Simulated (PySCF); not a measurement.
A species of formula C3H8GeSi has this rotational fingerprint, computed with PySCF 2.14.0, PBE0-D3(BJ)/def2-SVP geometry optimisation, gas phase:

```
Rotational constants : A = 2796, B = 1725, C = 1134 MHz
Dipole components    : |μa| = 0.32 D, |μb| = 0.17 D, |μc| = 0.37 D
Inertial defect      : -28.18 u·Å²
κ                    : -0.29
```

Question: Which candidate fits, each taken in the one conformer that was computed?
A. `CC#C[SiH2][GeH3]`
B. `C[SiH2]C#[C][GeH3]`
C. `C#C[C@@H]([SiH3])[GeH3]`

Answer: C. It is C#C[C@@H]([SiH3])[GeH3], an asymmetric top, point group C1. The candidates at the same level (rigid rotor, commonest isotopes):

```tsv
SMILES	A (MHz)	B (MHz)	C (MHz)	μa (D)	μb (D)	μc (D)	Δ (u·Å²)	point group	rotor
C#C[C@@H]([SiH3])[GeH3]	2796	1725	1134	0.32	0.17	0.37	-28.18	C1	asymmetric top
CC#C[SiH2][GeH3]	5498	840.2	745.4	1.54	0.73	0.00	-15.40	near Cs	near-prolate asymmetric top
C[SiH2]C#[C][GeH3]	10716	618.4	595.4	0.06	0.76	0.00	-15.51	Cs	near-prolate asymmetric top
```

`CC#C[SiH2][GeH3]` has A 97 % too high; `C[SiH2]C#[C][GeH3]` has A 283 % too high. No structure here is proved a minimum.

Time and hardware: 3 timed runs behind this (PBE0-D3(BJ)/def2-SVP geometry optimisation; inputs of 13 atoms) needed 28 to 88 s of wall time each, on one thread of Arm Neoverse V1 or Arm Neoverse V2 (where recorded). Some hosts were shared with other jobs.
